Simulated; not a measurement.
The numbers below are computed, except where a source is named.
All-electron atom: Pt LII in [Ne] 3s1 3p6 3d9 4d1 (not the ground configuration). Code: a radial shooting solver on a logarithmic mesh with Libxc functionals. Model: scalar-relativistic Kohn-Sham, r2SCAN, spin-polarised, spherical densities, finite nucleus; open shells are filled with parallel spins first (spin-orbit coupling, left out, can overturn this in heavy ions); meta-GGA in the generalised Kohn-Sham scheme; Fermi nuclear charge, rms radius 5.427 fm.

Normalised radial functions P(r) = r R(r), r in bohr:

```
   r/bohr * 3s up, o 3p down, + 4d up (the largest magnitude, 2.58, reaches the edge; | marks zero, & curves that meet)
 0.000816                             &  *
 0.001029                             &   *
 0.001308                             &    *
 0.001663                             &     *
 0.002097                             &     *
 0.002666                             +o     *
 0.003389                             +o      *
 0.004274                             +o       *
 0.005434                             + o       *
 0.006908                             +  o      *
 0.008781                             +   o     *
  0.01107                             +     o  *
  0.01408                             +      *o
   0.0179                             |+ *      o
  0.02257                           * |+           o
  0.02869                     *       | +            o
  0.03648               *             |   +           o
    0.046             *               |     +        o
  0.05848              *              |       +  o
  0.07434                      *      |  o       +
  0.09375                     o       |    *       +
   0.1192         o                   |            +    *
   0.1515   o                         |       +                  *
   0.1911   o                         +                          *
   0.2429          o       +          |                  *
   0.3088          +        o         |         *
   0.3894         +               o   |  *
    0.495                +           o|*
   0.6293                       +     &
   0.7936                           + &
    1.009                             &
```

3s up: eigenvalue -5972.8 eV, 2 radial nodes at r = 0.0205, 0.0860 bohr, <r> = 0.182 bohr, 90 % of the charge inside 0.266 bohr. 3p down: eigenvalue -5414.4 eV, 1 radial node at r = 0.0788 bohr, <r> = 0.182 bohr, 90 % of the charge inside 0.270 bohr. 4d up: eigenvalue -2547.4 eV, 1 radial node at r = 0.189 bohr, <r> = 0.356 bohr, 90 % of the charge inside 0.516 bohr.

Time and hardware: the run behind this took 0.15 s on one thread (processor not recorded).
